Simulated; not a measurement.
Saddle point of C2H6F2Si, closed shell (C₂H₆F₂Si (CC[SiH](F)F) → SiH₂F₂ ([F][SiH2][F]) + C₂H₄ (C=C); bonds formed: Si1–H4; bonds broken: Si1–C2, C3–H4), PBE0-D4/def2-TZVP structure:

Si1  (-0.871, 0.646, -0.274)
C2  (1.099, 0.032, -0.284)
C3  (0.496, -0.906, 0.575)
H4  (-1.037, -0.379, 0.911)
F5  (-2.000, 1.639, -0.862)
F6  (-1.150, -0.459, -1.445)
H7  (-0.416, 1.653, 0.722)
H8  (1.775, 0.763, 0.136)
H9  (1.278, -0.267, -1.311)
H10  (0.674, -0.865, 1.644)
H11  (0.151, -1.857, 0.188)
(Å)

Energies are electronic, without zero-point energy. Barriers and step energies count from the start structure reached by relaxing down the imaginary mode; all methods use the PBE0-D4 structures, on which another method's saddle can fall below an end. Computed with an electronic-structure code (basis: def2-TZVPP, with def2-QZVPP for the basis limit); correlated methods freeze the cores. B3LYP uses VWN-RPA correlation. Extrapolation: Hartree–Fock as exp(−7.88 √X), correlation as X^−2.97.

```json
{"method": "SPW92", "barrier (kJ/mol)": "291.0", "step energy (kJ/mol)": "178.2"}
{"method": "PBE-D4", "barrier (kJ/mol)": "307.9", "step energy (kJ/mol)": "149.7"}
{"method": "BLYP-D4", "barrier (kJ/mol)": "324.3", "step energy (kJ/mol)": "124.3"}
{"method": "r2SCAN-D4", "barrier (kJ/mol)": "321.9", "step energy (kJ/mol)": "152.6"}
{"method": "B97M-V", "barrier (kJ/mol)": "?", "step energy (kJ/mol)": "148.7"}
{"method": "PBE0-D4", "barrier (kJ/mol)": "332.3", "step energy (kJ/mol)": "159.9"}
{"method": "B3LYP-D4", "barrier (kJ/mol)": "342.5", "step energy (kJ/mol)": "135.2"}
{"method": "r2SCAN0-D4", "barrier (kJ/mol)": "339.6", "step energy (kJ/mol)": "159.9"}
{"method": "BHLYP-D4", "barrier (kJ/mol)": "369.0", "step energy (kJ/mol)": "143.7"}
{"method": "CAM-B3LYP-D4", "barrier (kJ/mol)": "?", "step energy (kJ/mol)": "144.3"}
{"method": "wB97X-V", "barrier (kJ/mol)": "350.2", "step energy (kJ/mol)": "153.5"}
{"method": "wB97M-V", "barrier (kJ/mol)": "340.5", "step energy (kJ/mol)": "146.9"}
{"method": "B2PLYP", "barrier (kJ/mol)": "349.3", "step energy (kJ/mol)": "137.7"}
{"method": "PBE-QIDH", "barrier (kJ/mol)": "?", "step energy (kJ/mol)": "163.1"}
{"method": "RPA on PBE", "barrier (kJ/mol)": "344.3", "step energy (kJ/mol)": "132.5"}
{"method": "HF", "barrier (kJ/mol)": "412.2", "step energy (kJ/mol)": "124.9"}
{"method": "MP2", "barrier (kJ/mol)": "356.4", "step energy (kJ/mol)": "149.2"}
{"method": "CCSD", "barrier (kJ/mol)": "364.2", "step energy (kJ/mol)": "140.5"}
{"method": "CCSD(T)", "barrier (kJ/mol)": "350.8", "step energy (kJ/mol)": "139.5"}
```

Problem. Fill in the withheld barriers. (To be estimated.)

Solution. Computed: CAM-B3LYP-D4 353.3; B97M-V 329.0; PBE-QIDH 351.1 kJ/mol. Each is the energy of the saddle less that of the start structure, by the same method.

For comparison, the barrier by CCSD(T) at an estimated basis limit (MP2 extrapolated from triple and quadruple zeta, plus CCSD(T) − MP2 in triple zeta) is 350.2 kJ/mol.

No T1 diagnostic of these runs exceeds 0.016.

Labels in which every atom is bracketed show which atoms are joined, not bond orders.

For scale, one of the runs: CCSD(T)/def2-TZVPP, 250 basis functions, launched by `dft run in.yaml --threads 8 --pin off --events-out ev --progress --plain --max-ram 19148MiB`. The run took 100 s on 8 CPU threads of an Arm Neoverse V1 (shared host), with 5.6 GiB of host memory at its peak.
